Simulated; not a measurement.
Gas-phase electronic energies from the program, PBE0-D4/def2-TZVP geometries. CBS: MP2 limit from def2 TZ/QZ plus the TZ coupled-cluster correction, frozen cores. This one scheme is used for every species. DFT in def2-TZVPP. Scalar relativity is left out up to krypton. One conformer a species, not always the lowest.

`B[CH](Cl)[Zn][F]` + HCl → `BCl` + `[F][Zn][CH2]Cl`  (ligand exchange at a B–C bond)

`B[CH](Cl)[Zn][F]`:

Cartesian coordinates in Å:
```
B 0.317 1.040 -0.387
C -0.846 0.140 -0.145
Cl -1.880 0.240 1.286
Zn 0.573 -1.206 0.341
F 1.592 -2.536 0.836
H 0.862 0.936 -1.452
H 0.768 1.736 0.475
H -1.387 -0.351 -0.954
```

HCl:

Cartesian coordinates in Å:
```
Cl -0.202 -0.254 -0.551
H 0.202 0.254 0.551
```

`BCl`:

Cartesian coordinates in Å:
```
B -0.095 0.010 -0.119
Cl 0.986 -0.098 1.231
H -0.919 -0.840 -0.247
H 0.028 0.929 -0.865
```

`[F][Zn][CH2]Cl`:

Cartesian coordinates in Å:
```
F -2.162 0.507 -1.982
Zn -0.870 0.142 -0.864
C 0.547 -0.238 0.385
Cl 0.524 0.998 1.681
H 1.531 -0.199 -0.081
H 0.429 -1.210 0.862
```

```tsv
level	ΔE (eV)
ωB97M-V	-0.52
SCS-MP2/def2-QZVPP	-0.56
```

Q: What does CCSD(T)/CBS give? (Estimate.)

A: Computed: -0.50 eV. The listed levels differ from it by -0.02, -0.06 eV.

Largest T1 diagnostic among the species: 0.015.

From PBE to PBE0 (25 % exact exchange), in def2-TZVPP and without D4, ΔE moves by −0.03 eV. The D4 term adds +0.06 eV with B3LYP and +0.03 eV with PBE0; it sums over pairs of atoms, weighted by their polarisabilities, and B3LYP, whose exchange is more repulsive, gets the larger term. In def2-TZVPP, CCSD(T) changes the Hartree–Fock value by +0.29 eV (the triples alone add +0.05 eV) and MP2 by +0.28 eV.

B3LYP here is the variant with VWN-RPA as its local correlation; programs differ in this.

Wall times of runs on species here (2 to 8 atoms): CCSD(T)/def2-TZVPP single point (2 runs), 0.25 to 1.1 s each on 2 threads; B97M-V/def2-TZVPP single point (3 runs), 0.7 to 6 s each on 2 to 4 threads; CCSD(T)/def2-QZVPP single point (2 runs), 0.95 to 6.5 s each on 2 threads; PBE0-D4/def2-TZVP relaxation (4 runs), 0.65 to 32 s each on 2 to 4 threads. They ran on Arm Neoverse V1 or Arm Neoverse V2 (where recorded). Some hosts were shared, so the times are rough. The program was a development build.
